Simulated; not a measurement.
Program: an electronic-structure code.

Input file:

```yaml
crystal:
  periodic: [false, false, false]
  atoms:
    - { symbol: F, position_ang: [0.566101, 0.198349, 1.184033] }
    - { symbol: B, position_ang: [0.013885, -0.015072, -0.005043] }
    - { symbol: F, position_ang: [-0.25467, -1.254637, -0.39983] }
    - { symbol: F, position_ang: [-0.269816, 1.01106, -0.799359] }
basis:
  gaussian: { orbitals: def2-SVP }
hamiltonian:
  xc: revpbe
  dispersion: d4
md:
  timestep: 10.0
  n_steps: 25
  ensemble: nvt_nose_hoover
  temperature: 100.0
  initial_velocities: maxwell_boltzmann
  seed: 752577
```

Launched with:

```bash
$ dft run input.yaml --threads 1 --pin off --max-ram 2048MiB --backend cpu --events-out ev --progress --plain --runs-dir out
```

Q: What happens when this is run, and what is wrong with the input?

A: The time step is many times too long. The program accepted the input, but its numbers aren't properties of this system. The run was cut off at its time limit.

```
md step     0: t =     0.00 fs  T =   100.0 K  F+E_penalty+E_count = -8821.97866385 eV  E_kin = 0.025852 eV  conserved = -8821.95281185 eV  (20 SCF iters)
[... lines left out ...]
Error: SIGTERM received: run cancelled behind 563 evaluations of the mean field
```

Run time: the revPBE-D4/def2-SVP dynamics run behind this (4 atoms in its input) was stopped at its time limit after 90 s of wall time on one thread of Intel Xeon Platinum 8259CL (Skylake/Cascade Lake). The host was shared, and the program was a development build.
